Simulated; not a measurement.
C7H8, SMILES C1C2C3C2C2C1C32.

The structure is a stationary point at r2SCAN-D4/def2-SVP. Other conformers were not sampled.

Two levels are set side by side: PBE/def2-SVPD and CAM-B3LYP/def2-SVPD. Energy differences of separate SCF runs at the same geometry; the states with an electron removed or added have multiplicity 2 and 2. Differences are taken from unrounded values.

| quantity | CAM-B3LYP |
|---|---|
| vertical ionisation energy (eV) | 8.57 |
| vertical singlet–triplet gap (eV) | 6.36 |

Q: What does PBE give, and how far is it from CAM-B3LYP? (Estimate from the structure and the level; the computed values follow.)

A: 
```
quantity                            PBE  PBE minus CAM-B3LYP
---------------------------------  ----  -------------------
vertical ionisation energy (eV)    8.32                -0.25
vertical singlet–triplet gap (eV)  5.79                -0.57
```
